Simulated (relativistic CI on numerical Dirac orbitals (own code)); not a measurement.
## Electric-dipole transitions in Cf LXV

Method of calculation: Dirac-Coulomb-Breit CI, orbitals from a KLI potential per configuration, QED by a radiative potential, unscaled Slater integrals (own radial code, finite nucleus).

Configurations in the expansion (outside the closed core [Ar] 3d10): 4s2.4p4, 4s2.4p3.4d, 4s.4p5, 4p6, 4s2.4p3.4f, 4s.4p4.4d, 4s.4p4.4f, 4s2.4p2.4d.4f, 4s.4p3.4d2, 4p5.4d, 4p5.4f, 4p4.4d2, 4p3.4d3, 4p3.4d2.4f. Double excitations out of closed p, d and f shells are left out; levels of such configurations are missing from the list, as are those of other unlisted configurations, and high levels can miss mixing partners.

```
λ vac (nm)                  Lower                     Upper   A (s⁻¹)        gf  Branching (%)
    1.7587       4s2.4p4 3P_2 [1]     4s2.4p3.4d 3P°_1 [31]  1.80e+13  2.50e+00           99.4
    1.7662       4s2.4p4 3P_2 [1]     4s2.4p3.4d 3D°_2 [30]  1.51e+13  3.54e+00          100.0
    1.7683       4s2.4p4 1S_0 [2]     4s2.4p3.4d 3D°_1 [32]  1.48e+13  2.08e+00           96.4
    1.7737       4s2.4p4 3P_2 [1]     4s2.4p3.4d 3D°_3 [29]  1.23e+13  4.06e+00          100.0
    1.7904      4s2.4p4 1D_2 [12]    4s2.4p3.4d 1F°_3 [126]  9.36e+12  3.15e+00          100.0
    1.9429   4s2.4p3.4d 3D°_2 [3]       4s.4p4.4d 3F_2 [58]  3.30e+12  9.33e-01           28.4
    1.9431   4s2.4p3.4d 3D°_3 [9]       4s.4p4.4d 1D_2 [84]  7.52e+12  2.13e+00           58.2
    1.9461   4s2.4p3.4d 3D°_2 [3]       4s.4p4.4d 3F_3 [57]  2.66e+12  1.06e+00           21.2
    1.9527   4s2.4p3.4d 3D°_2 [3]       4s.4p4.4d 3D_2 [55]  3.11e+12  8.90e-01           45.4
    1.9543   4s2.4p3.4d 3F°_4 [7]       4s.4p4.4d 3F_4 [74]  7.84e+12  4.04e+00           68.4
    1.9554   4s2.4p3.4d 3P°_0 [4]       4s.4p4.4d 3D_1 [59]  4.92e+12  8.47e-01           44.7
    1.9617   4s2.4p3.4d 3D°_1 [5]       4s.4p4.4d 3F_2 [58]  2.62e+12  7.57e-01           22.6
    1.9627   4s2.4p3.4d 3F°_3 [6]       4s.4p4.4d 3F_2 [58]  5.51e+12  1.59e+00           47.5
    1.9660   4s2.4p3.4d 3F°_3 [6]       4s.4p4.4d 3F_3 [57]  9.73e+12  3.94e+00           77.5
    1.9673   4s2.4p3.4d 3F°_4 [7]       4s.4p4.4d 3D_3 [72]  7.11e+12  2.89e+00           85.0
    1.9798   4s2.4p3.4d 3D°_2 [3]       4s.4p4.4d 3D_1 [52]  6.85e+12  1.21e+00           93.4
    1.9897       4s2.4p4 3P_2 [1]         4s.4p5 1P°_1 [18]  4.09e+12  7.28e-01           67.3
    1.9981   4s2.4p3.4d 3D°_3 [9]       4s.4p4.4d 3D_3 [79]  5.52e+12  2.31e+00           57.0
    2.0115   4s2.4p3.4f 3G_5 [19]     4s.4p4.4f 3G°_5 [182]  3.10e+12  2.07e+00           61.8
    2.0129      4s2.4p4 1D_2 [12]         4s.4p5 3P°_1 [96]  8.81e+12  1.61e+00           91.9
    2.0180  4s2.4p3.4d 3D°_1 [10]       4s.4p4.4d 1D_2 [78]  3.67e+12  1.12e+00           52.1
    2.0183   4s2.4p3.4d 3D°_2 [8]       4s.4p4.4d 3D_3 [68]  3.44e+12  1.47e+00           84.2
    2.0279   4s2.4p3.4d 3D°_3 [9]       4s.4p4.4d 3F_4 [74]  3.42e+12  1.90e+00           29.8
    2.0512   4s2.4p3.4d 3D°_2 [3]       4s.4p4.4d 5D_3 [47]  1.68e+12  7.42e-01           83.5
    2.0535       4s2.4p4 3P_2 [1]         4s.4p5 3P°_2 [13]  3.26e+12  1.03e+00           98.3
    2.0550   4s2.4p3.4d 3F°_3 [6]       4s.4p4.4d 3F_4 [49]  1.98e+12  1.13e+00           94.1
    2.0840   4s2.4p3.4d 3F°_4 [7]       4s.4p4.4d 5F_5 [64]  1.95e+12  1.39e+00           96.3
    3.2797    4s.4p4.4d 3F_4 [49]     4s.4p4.4f 5G°_5 [166]  2.65e+12  4.70e+00           74.2
    3.3379   4s2.4p3.4d 3F°_3 [6]      4s2.4p3.4f 3G_4 [16]  9.62e+11  1.45e+00           96.0
    3.3575   4s2.4p3.4d 3D°_2 [3]      4s2.4p3.4f 3F_3 [14]  7.17e+11  8.49e-01           82.8
    3.3580      4s.4p5 3P°_2 [13]       4s.4p4.4d 3D_3 [79]  1.98e+12  2.35e+00           20.5
    3.3745      4s.4p5 1P°_1 [18]       4s.4p4.4d 1D_2 [84]  2.15e+12  1.83e+00           16.6
    3.4058      4s2.4p4 3P_1 [11]     4s2.4p3.4d 3P°_2 [44]  1.73e+12  1.50e+00           53.9
    3.4503      4s.4p5 3P°_2 [13]       4s.4p4.4d 3P_2 [73]  1.46e+12  1.30e+00           41.0
    3.4660      4s2.4p4 1D_2 [12]     4s2.4p3.4d 3P°_2 [44]  1.47e+12  1.33e+00           46.0
    3.4774      4s2.4p4 1D_2 [12]     4s2.4p3.4d 1F°_3 [43]  2.49e+12  3.16e+00           98.5
    3.5174       4s2.4p4 3P_2 [1]      4s2.4p3.4d 3D°_3 [9]  1.95e+12  2.54e+00          100.0
    3.5321   4s2.4p3.4f 3F_4 [21]  4s2.4p2.4d.4f 3G°_5 [86]  8.86e+11  1.82e+00            n/a
    3.5740   4s2.4p3.4f 3G_4 [16]  4s2.4p2.4d.4f 3G°_5 [75]  1.04e+12  2.19e+00            n/a
    3.5933   4s2.4p3.4f 3F_3 [14]  4s2.4p2.4d.4f 3G°_4 [69]  8.21e+11  1.43e+00            n/a
    3.6115       4s2.4p4 1S_0 [2]     4s2.4p3.4d 3D°_1 [10]  1.13e+12  6.61e-01           87.9
    3.6822       4s2.4p4 3P_2 [1]      4s2.4p3.4d 3D°_2 [8]  6.84e+11  6.95e-01          100.0
    3.7097   4s2.4p3.4f 3G_5 [19]  4s2.4p2.4d.4f 3H°_6 [80]  1.01e+12  2.71e+00            n/a
    3.9526   4s2.4p3.4d 3F°_4 [7]      4s2.4p3.4f 3G_5 [19]  6.58e+11  1.70e+00          100.0
    4.2122   4s2.4p3.4d 3D°_3 [9]      4s2.4p3.4f 3F_4 [21]  4.85e+11  1.16e+00           87.7
```

Terms are leading LS components. Brackets give the number of a level in order of energy, since labels repeat. The list gives strong lines, with weight on those to low levels, without lines whose two gauges differ by over a factor of 2.5, among the lowest 200 of 2773 levels, so that lines to higher ones, which can be the strongest, are missing. Levels whose partners in the same complex of configurations lie outside the list can be far off, and so can their lines. Rates are taken at the computed energies, electric ones in the length gauge.

At this charge energies of transitions that change n are usually good to better than 1 %, and those within a shell (Δn = 0) to a few per cent.

Task: From the table, what is the radiative lifetime of 4s.4p4.4d 3F_2?

Result: The listed rates from this level add up to about 1.14e+13 s⁻¹, 99 % of its decay; with all channels τ = 8.62e-14 s.

LS names give the leading component of a level, which can be under half, so a name can repeat, a term be missing and a line seem to break the LS rules.

The run behind this took 4.2 s on one thread of Arm Neoverse N1. The host was shared with other jobs, which can slow a run.
